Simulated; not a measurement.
`[SiH3]O[SiH2][SiH3]` + `[SiH3]`• → `[SiH3]O[SiH][SiH3]`• + SiH₄ at 298.15 K and 1 bar (hydrogen abstraction from the Si–H bond).

Gas-phase electronic energies from the program, PBE0-D4/def2-TZVP geometries. CCSD(T)/CBS adds triple-zeta CCSD(T) − MP2 to the extrapolated MP2 energy (def2 sets, frozen cores). This one scheme is used for every species. No spin–orbit coupling; open shells (•) take unrestricted orbitals. Each species was taken in one conformer, which may not be the lowest.

| species | CCSD(T)/CBS energy (Eh) | H − E (kJ/mol) | S (J/(mol·K)) |
| --- | --- | --- | --- |
| `[SiH3]O[SiH2][SiH3]` | -947.28799 | 213.1 | 395.0 |
| `[SiH3]`• | -290.80808 | 66.0 | 217.1 |
| `[SiH3]O[SiH][SiH3]`• | -946.63642 | 188.6 | 395.3 |
| SiH₄ | -291.46306 | 92.1 | 204.8 |

H − E and S are ideal-gas, rigid-rotor, harmonic terms from PBE0-D4/def2-TZVP, for one conformer and one mirror image of each species, with the whole ground term of open shells counted as degenerate. 1 Eh = 2625.50 kJ/mol, R = 8.31446 J/(mol·K).

Problem. By hand: ΔE, ΔH, ΔS and ΔG.

Solution. ΔE = (-946.63642) + (-291.46306) − (-947.28799) − (-290.80808) = -0.00341 Eh = -9.0 kJ/mol. Δ(H − E) = 188.6 + 92.1 − 213.1 − 66.0 = 1.6, so ΔH = -7.4 kJ/mol. ΔS = 395.3 + 204.8 − 395.0 − 217.1 = -12.0 J/(mol·K). ΔG = -7.4 − 298.15 × (-12.0)/1000 = -3.8 kJ/mol.

Problem. By hand: the equilibrium constant, and the temperature at which ΔG would vanish if ΔH and ΔS stayed fixed.

Solution. log₁₀ K = −ΔG/(RT ln 10) = 0.7. ΔG = 0 at ΔH/ΔS = 617 K, though so small a ΔH makes that figure unsure.

TΔS isn't small against ΔH here. The sign of ΔG lies within the doubt. A doubt of 5 kJ/mol in ΔE shifts log₁₀ K by 0.9 here. Other conformers and mirror images would add mixing entropy, several J/(mol·K) or more a flexible species. Modes under 60 cm⁻¹, often nearly free rotors, make the harmonic entropy too high. These are equilibria of isolated gas molecules and say nothing of rates. Largest T1 diagnostic: 0.015 (customary marks: 0.02 for closed shells, 0.045 for open ones).

Wall times of runs on species here (4 to 12 atoms): PBE0-D4/def2-TZVP relaxation (4 runs), 2 s to 3.1 min each; PBE0-D4/def2-TZVP vibrational analysis (4 runs), 9 s to 2.4 min each. They ran on 2 to 4 threads of AMD EPYC 7B13 or AMD EPYC 7R13 (where recorded). Some hosts were shared, so the times are rough. The program was a development build.
